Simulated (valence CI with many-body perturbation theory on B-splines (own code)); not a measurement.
Es XCIII: magnetic and hyperfine properties of the levels

Calculated by configuration interaction combined with many-body perturbation theory (CI+MBPT): five valence electrons over a frozen Dirac-Fock core [He], radial functions for each j: 11 s, 11 p, 10 d, 8 f, 5 g, 2 h, with the one-electron correlation potential Σ1, the two-electron term Σ2, the three-electron term Σ3, Breit, model QED; selected CI, second order for the rest, scaled by the run's own slope (own B-spline code, finite nucleus).

The last digits are not significant, and no measured levels were compared; by estimate large intervals hold to a few tenths of a per cent, small ones and those within an open d or f shell to about a per cent. Among the levels kept, up to 7900 cm⁻¹ of a level comes from second order outside the variational space, and about a tenth of that is noise between levels of different J, which matters for small intervals.

A/g_I is the dipole constant over the nuclear g factor μ/I (μ in nuclear magnetons, uniformly magnetised nucleus), B/Q the quadrupole constant per barn. Both hold the static response of the core; the bare values leave it out. Large factors of s and p1/2 electrons are usually good to 5 to 10 %; those of open d and f shells near neutrality can be off by tens of per cent, and small factors of p3/2, d and f electrons come from cancelling terms and can be off by a factor of two or in sign, in half-filled shells by more. B is blank for J = 1/2, where it vanishes, and for nearly pure S terms. Energies count from the lowest level.

Levels are named by their leading jj configuration (3d3/2^4 stands for four electrons in 3d with j = 3/2), which in mixed levels can hold well under half, so a name can repeat and another be missing. Letters in brackets count levels of one name in rising energy.

| Level | E (eV) | g | A/g_I (MHz) | A/g_I bare | B/Q (MHz/b) | B/Q bare |
| --- | --- | --- | --- | --- | --- | --- |
| (2s^2 2p1/2^2 2p3/2) J=3/2 | 0 | 1.272 | 2170000 | 2220000 | 4550000 | 4560000 |
| (2s^2 2p1/2 2p3/2^2) J=3/2 | 5714 | 1.408 | -5240000 | -5170000 | 117000 | 117000 |
| (2s^2 2p1/2 2p3/2^2) J=5/2 | 5733 | 1.127 | 9620000 | 9640000 | -9310 | -9320 |
| (2s^2 2p1/2 2p3/2^2) J=1/2 | 5823 | 0.564 | 3.93e+07 | 3.93e+07 |  |  |
| (2s 2p1/2^2 2p3/2^2) J=5/2 | 6279 | 1.400 | 2.34e+07 | 2.32e+07 | 279000 | 279000 |
| (2s 2p1/2^2 2p3/2^2) J=1/2 | 6443 | 1.919 | 1.08e+08 | 1.07e+08 |  |  |
| (2s 2p1/2^2 2p3/2^2) J=3/2 | 6445 | 1.140 | -1.91e+07 | -1.88e+07 | -237000 | -237000 |
| (2s^2 2p3/2^3) J=3/2 | 11565 | 1.263 | 2210000 | 2250000 | -4690000 | -4700000 |
| (2s 2p1/2 2p3/2^3) J=3/2 [a] | 12046 | 1.568 | 2.33e+07 | 2.31e+07 | -3580000 | -3590000 |
| (2s 2p1/2 2p3/2^3) J=5/2 | 12088 | 1.250 | 3.09e+07 | 3.07e+07 | -4900000 | -4900000 |
| (2s 2p1/2 2p3/2^3) J=1/2 | 12206 | 1.302 | -4.58e+07 | -4.53e+07 |  |  |
| (2s 2p1/2 2p3/2^3) J=3/2 [b] | 12207 | 0.958 | 199000 | 353000 | -1720000 | -1730000 |
| (2p1/2^2 2p3/2^3) J=3/2 | 12830 | 1.268 | 2090000 | 2180000 | -4590000 | -4600000 |
| (2s^2 2p1/2^2 3s) J=1/2 | 15443 | 1.965 | 3.13e+07 | 3.10e+07 |  |  |
| (2s^2 2p1/2^2 3p1/2) J=1/2 | 15614 | 0.624 | 1.20e+07 | 1.20e+07 |  |  |
| (2s^2 2p1/2^2 3p3/2) J=3/2 | 17316 | 1.306 | 670000 | 687000 | 1470000 | 1470000 |
| (2s^2 2p1/2^2 3d3/2) J=3/2 | 17442 | 0.770 | 384000 | 384000 | 270000 | 271000 |
| (2s^2 2p1/2^2 3d5/2) J=5/2 | 17831 | 1.174 | 128000 | 128000 | 262000 | 263000 |
| (2s 2p3/2^4) J=1/2 | 17971 | 1.878 | 1.09e+08 | 1.08e+08 |  |  |
| (2p1/2 2p3/2^4) J=1/2 | 18601 | 0.564 | 3.96e+07 | 3.94e+07 |  |  |
| (2s^2 2p1/2 2p3/2 3s) J=3/2 [a] | 21196 | 1.626 | 4120000 | 4110000 | 3000000 | 3000000 |
| (2s^2 2p1/2 2p3/2 3s) J=1/2 | 21211 | 1.268 | -2.00e+07 | -1.98e+07 |  |  |
| (2s^2 2p1/2 2p3/2 3s) J=5/2 | 21212 | 1.268 | 1.55e+07 | 1.55e+07 | 4530000 | 4530000 |
| (2s^2 2p1/2 2p3/2 3s) J=3/2 [b] | 21224 | 0.909 | 9170000 | 9220000 | 2550000 | 2560000 |
| (2s^2 2p1/2 2p3/2 3p1/2) J=1/2 | 21362 | 1.711 | -1.35e+07 | -1.34e+07 |  |  |
| (2s^2 2p1/2 2p3/2 3p1/2) J=3/2 [a] | 21367 | 1.091 | 7300000 | 7320000 | 903000 | 904000 |
| (2s^2 2p1/2 2p3/2 3p1/2) J=5/2 | 21376 | 1.002 | 1.16e+07 | 1.16e+07 | 4510000 | 4520000 |
| (2s^2 2p1/2 2p3/2 3p1/2) J=3/2 [b] | 21458 | 1.267 | 3440000 | 3480000 | 4590000 | 4590000 |
| (2s 2p1/2^2 2p3/2 3s) J=5/2 | 21702 | 1.542 | 2.93e+07 | 2.91e+07 | 4580000 | 4590000 |
| (2s 2p1/2^2 2p3/2 3s) J=3/2 [a] | 21749 | 1.371 | 3.27e+07 | 3.24e+07 | 2390000 | 2400000 |
| (2s 2p1/2^2 2p3/2 3s) J=1/2 | 21850 | 0.812 | -4.31e+07 | -4.25e+07 |  |  |
| (2s 2p1/2^2 2p3/2 3s) J=3/2 [b] | 21868 | 1.347 | -1.04e+07 | -1.02e+07 | 3290000 | 3300000 |
| (2s 2p1/2^2 2p3/2 3p1/2) J=5/2 | 21885 | 1.276 | 2.54e+07 | 2.53e+07 | 4540000 | 4550000 |
| (2s 2p1/2^2 2p3/2 3p1/2) J=3/2 [a] | 21888 | 1.600 | 3.25e+07 | 3.22e+07 | 3160000 | 3170000 |
| (2s 2p1/2^2 2p3/2 3p1/2) J=1/2 | 22020 | 1.255 | -3.66e+07 | -3.61e+07 |  |  |
| (2s 2p1/2^2 2p3/2 3p1/2) J=3/2 [b] | 22020 | 0.941 | -1.26e+07 | -1.24e+07 | 2490000 | 2490000 |
| (2s^2 2p1/2^2 4s) J=1/2 | 22638 | 1.981 | 1.27e+07 | 1.26e+07 |  |  |
| (2s^2 2p1/2^2 4p1/2) J=1/2 | 22706 | 0.643 | 4950000 | 4940000 |  |  |
| (2s^2 2p1/2 2p3/2 3p3/2) J=5/2 [a] | 23053 | 1.388 | -3890000 | -3850000 | 5010000 | 5020000 |
| (2s^2 2p1/2 2p3/2 3p3/2) J=1/2 [a] | 23057 | 1.539 | -1.13e+07 | -1.12e+07 |  |  |

Time and hardware: a run of the calculation behind this took 73 s of wall time on one thread of AMD EPYC 9B45 (Zen 5). The host was shared with other jobs.
